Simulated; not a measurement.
Ionisation ladder of cobalt, from Co XXIII to Co XXVII. Each ion is in the ground configuration listed by NIST, and IE = E(next ion) - E(this ion), with E = 0 for the bare nucleus. All-electron calculation, scalar-relativistic Kohn-Sham, BLYP, spin-polarised, spherical densities, finite nucleus; open shells are filled with parallel spins first; Fermi nuclear charge, rms radius 3.7875 fm. Program: a radial shooting solver on a logarithmic mesh with Libxc functionals.

species,configuration,E (hartree),"IE, Delta-SCF (eV)","IE, NIST (eV)",kind,error (eV)
Co XXIII,[He] 2s2 2p1,-950.33611,1951.9,1961,semi-emp.,-8.9
Co XXIV,[He] 2s2,-878.60491,2116.6,2119,semi-emp.,-2.8
Co XXV,[He] 2s1,-800.82111,2222.8,2218.9,theory,+3.9
Co XXVI,[He],-719.13620,9553.8,9544.2,theory,+9.6
Co XXVII,1s1,-368.04199,10014.9,10012.1,theory,+2.8

Reference values: NIST Atomic Spectra Database (exp. = measured, semi-emp. = semi-empirical, theory = theoretical value adopted there). Errors are taken from the NIST values before rounding. The ionisation energy per charge of the ion left behind rises most, in proportion, at Co XXVI ([He]), from 88.910 to 367.45 eV. Open shells are spherical and high-spin; term and fine-structure splittings are not resolved.

Time and hardware: 5 timed runs behind this took 0.03 to 0.07 s of wall time each (median 0.06 s), on one thread (processor not recorded).
